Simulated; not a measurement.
`C=NB(F)F` + H₂Se → `FB(F)[SeH]` + `C=N` at 400 K and 1 bar (ligand exchange at a B–N bond).

Isolated molecules relaxed with PBE0-D4/def2-TZVP; ΔE leaves out vibrations. CBS: MP2 limit from def2 TZ/QZ plus the TZ coupled-cluster correction, frozen cores. This one scheme is used for every species. For Se outer-core shells are correlated without core-valence functions, which leaves a few kJ/mol of doubt a bond. Scalar relativity is left out up to krypton. Each species was taken in one conformer, which may not be the lowest.

```
     species  CCSD(T)/CBS energy (Eh)  H − E (kJ/mol)  S (J/(mol·K))
  `C=NB(F)F`               -318.45710           131.3          328.6
        H₂Se              -2401.89790            49.4          229.5
`FB(F)[SeH]`              -2625.82827            69.2          322.9
       `C=N`                -94.52360           119.4          238.9
```

H − E and S are ideal-gas, rigid-rotor, harmonic terms from PBE0-D4/def2-TZVP, for one conformer and one mirror image of each species. 1 Eh = 2625.50 kJ/mol, R = 8.31446 J/(mol·K).

Q: By hand: ΔE, ΔH, ΔS and ΔG.

A: ΔE = (-2625.82827) + (-94.52360) − (-318.45710) − (-2401.89790) = 0.00313 Eh = 8.2 kJ/mol. Δ(H − E) = 69.2 + 119.4 − 131.3 − 49.4 = 7.9, so ΔH = 16.1 kJ/mol. ΔS = 322.9 + 238.9 − 328.6 − 229.5 = 3.7 J/(mol·K). ΔG = 16.1 − 400 × (3.7)/1000 = 14.6 kJ/mol.

Q: By hand: the equilibrium constant, and the temperature at which ΔG would vanish if ΔH and ΔS stayed fixed.

A: log₁₀ K = −ΔG/(RT ln 10) = -1.9. ΔG = 0 at ΔH/ΔS = 4351 K, far beyond where these terms or the molecules hold.

The number of gas molecules stays the same, so ΔS is small and ΔH decides. A doubt of 5 kJ/mol in ΔE shifts log₁₀ K by 0.7 here. Other conformers and mirror images would add mixing entropy, several J/(mol·K) or more a flexible species. These are equilibria of isolated gas molecules and say nothing of rates. Largest T1 diagnostic: 0.013 (customary marks: 0.02 for closed shells, 0.045 for open ones).

Wall times of runs on species here (3 to 7 atoms): PBE0-D4/def2-TZVP relaxation (4 runs), 3.7 to 28 s each; PBE0-D4/def2-TZVP vibrational analysis (4 runs), 4.5 to 74 s each. They ran on 2 threads of AMD EPYC 7R13 or Arm Neoverse V2 (where recorded). Some hosts were shared, so the times are rough. The program was a development build.
